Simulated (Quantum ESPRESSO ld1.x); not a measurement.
Results of a calculation; reference values are marked as such.
Species: Ta3+. Configuration: [Xe] 4f14 5d1.75 5f0.25 (fractional occupations, a model configuration). Code: ld1.x of Quantum ESPRESSO 7.5. Model: non-relativistic Kohn-Sham, LDA (Slater exchange, Perdew-Wang correlation), spin-polarised, spherical densities, point nucleus; open shells are filled with parallel spins first; relativity is left out, which matters for an element this heavy.

Radial electron density D(r) = 4 pi r^2 rho(r):

r (bohr)   D(r) (e/bohr)    spin D(r)
0.0006875          1.493  -0.00000727
0.0008068          2.020  -0.00000983
0.0009468          2.726   -0.0000133
0.001102           3.612   -0.0000176
0.001293           4.837   -0.0000235
0.001518           6.446   -0.0000314
0.001781           8.543   -0.0000416
0.00209            11.25   -0.0000548
0.002433           14.50   -0.0000706
0.002856           18.77   -0.0000915
0.003351           24.05    -0.000117
0.003933           30.44    -0.000149
0.004615           37.96    -0.000186
0.005373           46.10    -0.000227
0.006305           55.48    -0.000275
0.007399           65.27    -0.000328
0.008682           74.80    -0.000384
0.01011            82.84    -0.000440
0.01186            89.32    -0.000501
0.01392            92.96    -0.000566
0.01633            93.41    -0.000637
0.01917            91.11    -0.000705
0.02232            87.75    -0.000729
0.02619            85.29    -0.000597
0.03073            86.59   -0.0000230
0.03606            93.40      0.00156
0.04232            105.2      0.00515
0.04927            117.8       0.0117
0.05782            127.4       0.0234
0.06785            128.6       0.0410
0.07962            120.8       0.0633
0.09344            109.8       0.0857
0.1088             104.0       0.0990
0.1277             107.3       0.0946
0.1498             115.8       0.0659
0.1758             117.4       0.0212
0.2063             104.2      -0.0137
0.2402             82.74     -0.00882
0.2818             65.25       0.0492
0.3307             62.88        0.134
0.3881             70.21        0.186
0.4555             72.94        0.154
0.5302             64.10       0.0611
0.6222             46.95      -0.0186
0.7302             30.89       0.0268
0.8569             20.94        0.252
1.006              16.04        0.612
1.171              13.03        0.961
1.374              9.708         1.19
1.612              6.265         1.20
1.892              3.444         1.01
2.202              1.702        0.726
2.585             0.7309        0.444
3.033             0.3060        0.244
3.559             0.1430        0.133
4.177            0.08279       0.0818
4.862            0.05520       0.0551
5.706            0.03343       0.0334
6.696            0.01623       0.0162
7.858           0.005781      0.00578
9.222           0.001417      0.00142
10.74          0.0002490     0.000249

D(r) has 4 maxima, at r = 0.0154, 0.0636, 0.166, 0.438 bohr, and minima at 0.0273, 0.111, 0.313 bohr, inside which lie 1.95, 11.44, 30.23 electrons.

The run behind this took 2 s of wall time on one thread (processor not recorded).
